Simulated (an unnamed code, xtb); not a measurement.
One start, two levels: C3H9Ge (intended: SMILES C[C](C)[GeH3]), torsions set: C1-C2-C3-H8 = 60 deg, C1-C2-Ge4-H11 = 0 deg.

```xyz
13

C     -1.4121    -0.0697     0.6835
C     -0.0502    -0.1068     0.0951
C      0.9402    -1.0284     0.7151
Ge     0.4521     1.0419    -1.3613
H     -1.8392    -1.0721     0.7624
H     -1.3936     0.3388     1.6993
H     -2.0800     0.5431     0.0811
H      0.6001    -2.0657     0.6702
H      1.9067    -0.9441     0.2248
H      1.0886    -0.7893     1.7751
H     -0.6965     1.9172    -1.7649
H      1.5766     1.9862    -1.0328
H      0.9074     0.2490    -2.5473
```
Charge 0, spin multiplicity 2.

With GFN2-xTB as run in xtb the first stationary point (minimum) lies 0.34 kcal/mol below the start; the intended bonds are there; point group C1.

### Question
What does B3LYP (VWN5)/def2-TZVP, unrestricted (unnamed code) give from the same start?

### Answer
The same connectivity: the first stationary point (minimum) lies 2.01 kcal/mol below the start; the intended bonds are there; point group Cs.
Bonds (Å): C1–C2 1.494, C1–H5 1.098, C1–H6 1.101, C1–H7 1.091, C2–C3 1.494, C2–Ge4 1.940, C3–H8 1.098, C3–H9 1.091, C3–H10 1.101, Ge4–H11 1.543, Ge4–H12 1.550, Ge4–H13 1.542; angles (°): C2–C1–H5 111.1, C2–C1–H6 111.3, C2–C1–H7 113.2, H5–C1–H6 105.9, H5–C1–H7 107.8, H6–C1–H7 107.3, C1–C2–C3 117.0, C1–C2–Ge4 121.2, C3–C2–Ge4 121.3, C2–C3–H8 111.1, C2–C3–H9 113.1, C2–C3–H10 111.3, H8–C3–H9 107.8, H8–C3–H10 105.9 (the first ones only). GFN2-xTB: This xTB method has no spin polarisation; the multiplicity only sets the occupations.
B3LYP (VWN5): <S²> = 0.75. Bonds are judged by distance (1.2 times the sum of covalent radii, 1.32 for bridging hydrogen, 1.5 where pieces are held stiffly; atoms across a flat four-ring of two O, N, S or halogen bridges, and doubly bridged s-block atoms, are not joined).
